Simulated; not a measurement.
A set of 12 reactions (group exchange), with CCSD(T)/CBS values in kJ/mol:

| reaction | ΔE |
| --- | --- |
| `C=[CH][SnH]([Cl])[Cl]` + `CCF` → `C=CCCF` + `[Cl][SnH2][Cl]` | 32.1 |
| `[SiH3][SnH]([Cl])[I]` + CH₄ → `[CH3][SnH]([SiH3])[Cl]` + HI | 136.5 |
| `N[CH](F)[InH2]` + `CC=O` → `C[C](=O)[InH2]` + `NCF` | -18.4 |
| `[OH][InH][CH2]Br` + CH₄ → `C[CH2][InH][OH]` + HBr | 3.5 |
| `CC(F)SS` + SiH₄ → `FC([SiH3])SS` + CH₄ | -11.5 |
| `BC1(F)CC1` + `C[SiH2]B[SiH3]` → `B[SiH2]B[SiH2]C` + `FC1CC1` | 41.9 |
| `N[CH]([SiH3])[InH2]` + `[CH3][AlH][Br]` → `[SiH3][CH2][AlH][Br]` + `N[CH2][InH2]` | -13.5 |
| `C=[CH][SnH]([Cl])[Cl]` + `CC(C)CS` → `[SH][SnH]([Cl])[Cl]` + `C=CCC(C)C` | -80.5 |
| `N[CH]([SiH3])[InH2]` + `B[SiH](O)F` → `B[Si](O)(F)[SiH3]` + `N[CH2][InH2]` | 5.3 |
| `O[SiH](S)I` + `CF` → `O[SiH](I)CF` + H₂S | 78.6 |
| `CBN(C)[SiH3]` + SiH₄ → `CN([SiH3])B[SiH3]` + CH₄ | 12.9 |
| `O[SiH](S)I` + `C=C` → `C=C[SiH](O)I` + H₂S | 53.7 |

Program: an electronic-structure code. Geometries: PBE0-D4/def2-TZVP. ΔE: electronic, gas phase. CCSD(T)/CBS is the MP2 limit (def2-TZVPP, def2-QZVPP) plus CCSD(T) − MP2 in def2-TZVPP, frozen cores. This one scheme is used for every species. DFT in def2-TZVPP. B3LYP here is the variant with VWN-RPA as its local correlation; programs differ in this. def2 core potentials past Kr. For Br, I, In, Sn outer-core shells are correlated without core-valence functions, which leaves a few kJ/mol of doubt a bond. Scalar relativity is left out up to krypton. One conformer a species, not always the lowest.

(1) Give the mean, mean absolute and largest difference (level minus CCSD(T)/CBS, kJ/mol) for: PBE-D4, r2SCAN-D4, ωB97X-V, ωB97M-V, r2SCAN, B3LYP, HF/def2-TZVPP, CCSD/def2-TZVPP, CCSD(T)/def2-TZVPP, HF/def2-QZVPP, SCS-MP2/def2-QZVPP, HF/CBS(def2), MP2/CBS(def2), CCSD/CBS(def2). (Best estimate.)

The largest T1 diagnostic in the set is 0.018, for `C[C](=O)[InH2]` (customary mark 0.02).

CCSD(T)/CBS is a level of theory with its own doubt, and the functionals carry their triple-zeta basis error, so these figures describe this set and don't rank the functionals.

Answers

(1) Computed: 
```
             level  mean  mean absolute  largest
            PBE-D4  -3.4            4.6    -13.3
         r2SCAN-D4  -1.6            2.8     -6.8
           ωB97X-V  -2.1            3.4     -9.2
           ωB97M-V  -1.1            3.1     -7.8
            r2SCAN  -1.5            2.8     -7.4
             B3LYP  -1.7            3.1     -9.1
     HF/def2-TZVPP  -0.1            7.1     13.9
   CCSD/def2-TZVPP  -2.6            4.1    -13.2
CCSD(T)/def2-TZVPP  -2.2            3.3    -13.9
     HF/def2-QZVPP  -0.1            7.2     14.4
SCS-MP2/def2-QZVPP   1.8            2.3      5.9
      HF/CBS(def2)  -0.1            7.2     14.5
     MP2/CBS(def2)   3.5            4.1      9.5
    CCSD/CBS(def2)  -0.4            1.4      2.4
```

Wall-clock times of runs on species here (2 to 18 atoms): PBE-D4/def2-TZVPP single point (39 runs), 0.2 to 24 s each on 2 to 4 threads, plus one NVIDIA H100 GPU for 2 of the runs; B97M-V/def2-TZVPP single point (30 runs), 0.55 to 23 s each on 2 to 4 threads; MP2/def2-QZVPP single point (28 runs), 6 to 45 s each on 2 to 4 threads, plus one NVIDIA H100 GPU for 2 of the runs; CCSD(T)/def2-TZVPP single point (39 runs), 0.3 s to 9.7 min each on 2 to 4 threads, plus one NVIDIA H100 GPU for 5 of the runs. They ran on various AMD EPYC, Arm Neoverse and Intel Xeon processors (where recorded). Some hosts and some GPUs were shared, and the program was a development build.
